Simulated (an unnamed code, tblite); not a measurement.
Cost and result up the ladder for Co(NCS)2(THF)2 (C10H16CoN2O2S2) (33 atoms). The state is a doublet with charge 0. Geometry: PBE-D4/def2-SVP.

Cartesian coordinates in Å:
```
Co 0.552 -0.964 -0.115
N 1.665 -1.528 -1.431
C 2.465 -1.589 -2.327
S 3.506 -1.650 -3.556
N 0.600 -2.426 0.958
C 0.336 -3.298 1.742
S -0.016 -4.437 2.827
O -1.018 -0.284 0.895
C -0.675 0.334 2.174
C -1.919 0.160 3.036
C -2.449 -1.202 2.559
C -2.199 -1.141 1.056
H -0.392 1.384 1.964
H 0.196 -0.208 2.601
H -1.680 0.180 4.116
H -2.654 0.966 2.831
H -1.867 -2.034 3.008
H -3.518 -1.361 2.798
H -1.977 -2.121 0.597
H -3.028 -0.648 0.504
O 0.673 0.889 -0.822
C -0.163 1.129 -1.996
C 0.534 2.257 -2.746
C 2.016 1.955 -2.471
C 1.992 1.505 -1.015
H -1.180 1.367 -1.630
H -0.193 0.196 -2.599
H 0.283 2.255 -3.824
H 0.245 3.244 -2.327
H 2.380 1.130 -3.118
H 2.675 2.831 -2.626
H 2.761 0.752 -0.763
H 2.053 2.355 -0.302
```

The unnamed code on 2 threads of AMD EPYC 7R13 on a shared host and a share (18 GiB) of an NVIDIA H100 80GB HBM3; xTB runs through tblite. Times are rough, summed over both states, and most runs start from the orbitals of an earlier one. No level here is sound enough to serve as a yardstick. The other state is a quartet at its own geometry.

The 6-31G sets use Cartesian d functions. The xTB rows come from tblite. B3LYP takes the VWN-RPA correlation. Correlated methods freeze 29 core orbitals; core or outer-core shells of Co are correlated, in sets that lack core-valence functions. The rows differ in basis, and correlated rows in double-zeta sets carry the largest basis error. Single mean-field runs in def2-TZVP are fitted with def2-universal-jkfit.

Run but left out: HF/6-31G, HF/def2-SVP, r2SCAN-D4/def2-TZVP, r2SCANh-D4/def2-TZVP, MP2/def2-SVP (doublet: ⟨S²⟩ 1.06 to 1.32, where a pure state has 0.75).

Correlated methods converge slowly with the basis, most of all in double-zeta sets.

xTB has no spin-polarisation term.

| level | functions | wall time |
| --- | --- | --- |
| GFN2-xTB | 99 | - |
| GFN1-xTB | 115 | - |
| B3LYP-D4/6-31G | 213 | 18 s |
| RPA@PBE/def2-SVP | 343 | 19 s |
| PBE-D4/def2-TZVP | 649 | 20 s |
| BLYP-D4/def2-TZVP | 649 | 25 s |
| PBE0-D4/def2-TZVP (with forces) | 649 | 53 s |
| B97M-V/def2-TZVP (with forces) | 649 | 67 s |

(1) Estimate what each level gives for the quartet − doublet (eV).

Results:

(1) 
```tsv
level	quartet − doublet (eV)	remarks
GFN2-xTB	1.05	–
GFN1-xTB	0.74	–
B3LYP-D4/6-31G	-1.00	spin-contaminated (⟨S²⟩ 1.00) (doublet)
RPA@PBE/def2-SVP	-1.06	spin-contaminated (⟨S²⟩ 0.85) (doublet)
PBE-D4/def2-TZVP	-0.63	–
BLYP-D4/def2-TZVP	-0.58	–
PBE0-D4/def2-TZVP (with forces)	-1.17	spin-contaminated (⟨S²⟩ 0.90) (doublet)
B97M-V/def2-TZVP (with forces)	-0.96	spin-contaminated (⟨S²⟩ 0.84) (doublet)
```
